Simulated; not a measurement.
`B[SiH2]CCl` + `CC[SiH3]` → `B[SiH2][SiH3]` + `CCCCl`  (formal exchange of groups at the Si–C bond)

Computed with an electronic-structure code on PBE0-D4/def2-TZVP structures; ΔE is electronic, products minus reactants. CCSD(T)/CBS adds triple-zeta CCSD(T) − MP2 to the extrapolated MP2 energy (def2 sets, frozen cores). DFT in def2-TZVPP. B3LYP here is the variant with VWN-RPA as its local correlation; programs differ in this. One conformer a species, not always the lowest. Close contacts that the SMILES don't draw, and that count in the energies: Cl···B 2.22 Å in `B[SiH2]CCl`.

`B[SiH2]CCl`:

Cartesian coordinates in Å:
```
B 1.081 -0.585 -0.934
Si 0.285 0.972 0.072
C -1.138 -0.144 0.708
Cl -0.346 -1.738 0.323
H 0.649 -0.825 -2.025
H 2.140 -1.058 -0.640
H 1.026 1.488 1.258
H -0.266 2.153 -0.652
H -2.054 -0.113 0.121
H -1.377 -0.151 1.770
```

`CC[SiH3]`:

Cartesian coordinates in Å:
```
C 1.031 -0.722 0.659
C -0.403 -0.211 0.550
Si -0.711 0.823 -0.986
H 1.178 -1.320 1.562
H 1.747 0.103 0.691
H 1.297 -1.349 -0.196
H -0.661 0.395 1.425
H -1.109 -1.049 0.544
H -0.433 0.025 -2.212
H 0.185 2.013 -0.998
H -2.122 1.293 -1.039
```

`B[SiH2][SiH3]`:

Cartesian coordinates in Å:
```
B 0.522 1.812 0.230
Si -0.639 0.283 0.746
Si 0.095 -1.439 -0.685
H 1.596 1.966 0.733
H 0.212 2.542 -0.664
H -2.091 0.486 0.485
H -0.458 -0.198 2.144
H 1.529 -1.746 -0.433
H -0.060 -1.034 -2.107
H -0.705 -2.671 -0.449
```

`CCCCl`:

```xyz
11

C    -0.072   -1.190    0.517
C    -0.408    0.285    0.397
C     0.203    0.958   -0.810
Cl    1.991    0.990   -0.733
H     1.005   -1.338    0.616
H    -0.555   -1.631    1.391
H    -0.406   -1.743   -0.365
H    -0.099    0.822    1.298
H    -1.494    0.414    0.314
H    -0.114    1.997   -0.893
H    -0.052    0.436   -1.733
```

(1) Is it downhill or uphill in electronic energy at CCSD(T)/CBS, and by how much? (Best estimate.)

(2) What do these levels give: r2SCAN-D4, PBE0-D4, B3LYP-D4, BHLYP-D4, ωB97X-V, ωB97M-V, B2PLYP, r2SCANh, RPA@PBE/def2-TZVPP, MP2/def2-TZVPP, HF/def2-QZVPP, MP2/def2-QZVPP? (Estimate.)

Largest T1 diagnostic among the species: 0.014.

Results:

(1) Computed: Nearly level: ΔE = -0.4 kJ/mol.

(2) The calculation gave: r2SCAN-D4 -1.0, PBE0-D4 -1.7, B3LYP-D4 -4.4, BHLYP-D4 -8.2, ωB97X-V -2.5, ωB97M-V 9.0, B2PLYP -2.7, r2SCANh -1.6, RPA@PBE/def2-TZVPP -0.1, MP2/def2-TZVPP 8.2, HF/def2-QZVPP -29.4, MP2/def2-QZVPP 9.3 kJ/mol.

Leaving LDA and LC-ωPBE aside and taking each functional with its dispersion term where it has one, the values, not all of them listed here, spread over 19.0 kJ/mol, from B97M-V to ωB97M-V. LDA lies +14.1 kJ/mol from PBE without D4. At CCSD(T), def2-SVP lies −16.4 kJ/mol from the extrapolated value and def2-TZVPP −1.6 kJ/mol. The D4 term adds +4.1 kJ/mol with B3LYP and +1.8 kJ/mol with PBE0; it sums over pairs of atoms, weighted by their polarisabilities, and B3LYP, whose exchange is more repulsive, gets the larger term.

Wall-clock times of runs on species here (10 to 11 atoms): CCSD(T)/def2-SVP single point (4 runs), 2.2 to 5 s each; BHLYP-D4/def2-TZVPP single point (4 runs), 3.2 to 4.1 s each; r2SCAN-D4/def2-TZVPP single point (4 runs), 5 to 7.5 s each; B97M-V/def2-TZVPP single point (4 runs), 8 to 15 s each; MP2/def2-QZVPP single point (4 runs), 22 to 34 s each; PBE0-D4/def2-TZVP vibrational analysis (4 runs), 1.7 to 3.3 min each. They ran on 2 threads of Arm Neoverse V1 or Arm Neoverse V2 (where recorded). Some hosts were shared with other jobs. The program was a development build.
